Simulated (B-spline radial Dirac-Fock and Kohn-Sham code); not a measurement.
**Scattering functions of Ra⁴⁴⁺**

System: the Ra⁴⁴⁺ ion, configuration [Kr] 4d8.

Method: relativistic Hartree-Fock (Dirac-Fock) wave functions, averaged over the configuration. Computed with an atomic code on a B-spline grid. f₀ is the Fourier transform of the spherical electron density, S the Waller-Hartree incoherent function, and s = sin θ/λ. The electron scattering factor follows from the Mott-Bethe formula f_e = 0.023934 Å⁻¹·(Z − f₀)/s².

| s (Å⁻¹) | f₀ | S | f_e (Å) |
| --- | --- | --- | --- |
| 0 | 44.000 | 0.000 | – |
| 0.05 | 43.953 | 0.039 | 421.686 |
| 0.1 | 43.814 | 0.155 | 105.756 |
| 0.15 | 43.582 | 0.347 | 47.249 |
| 0.2 | 43.262 | 0.611 | 26.769 |
| 0.25 | 42.855 | 0.942 | 17.288 |
| 0.3 | 42.367 | 1.337 | 12.135 |
| 0.35 | 41.802 | 1.789 | 9.026 |
| 0.4 | 41.164 | 2.292 | 7.006 |
| 0.45 | 40.462 | 2.839 | 5.619 |
| 0.5 | 39.700 | 3.423 | 4.624 |
| 0.6 | 38.027 | 4.674 | 3.322 |
| 0.7 | 36.204 | 5.996 | 2.530 |
| 0.8 | 34.288 | 7.346 | 2.009 |
| 0.9 | 32.335 | 8.689 | 1.645 |
| 1 | 30.396 | 10.005 | 1.379 |
| 1.1 | 28.514 | 11.280 | 1.177 |
| 1.2 | 26.724 | 12.509 | 1.018 |
| 1.4 | 23.510 | 14.827 | 0.788 |
| 1.6 | 20.854 | 16.971 | 0.628 |
| 1.8 | 18.739 | 18.949 | 0.512 |
| 2 | 17.076 | 20.759 | 0.424 |
| 2.5 | 14.140 | 24.517 | 0.283 |
| 3 | 11.889 | 27.340 | 0.202 |
| 3.5 | 9.857 | 29.558 | 0.153 |
| 4 | 8.123 | 31.395 | 0.119 |
| 5 | 5.880 | 34.288 | 0.079 |
| 6 | 4.833 | 36.429 | 0.055 |

f₀ starts at the number of electrons, 44, and has fallen to half at s ≈ 1.51 Å⁻¹. The sum of ⟨r²⟩ over the electrons is 2.539 bohr². For an ion f_e diverges as s goes to zero, because of the net charge.
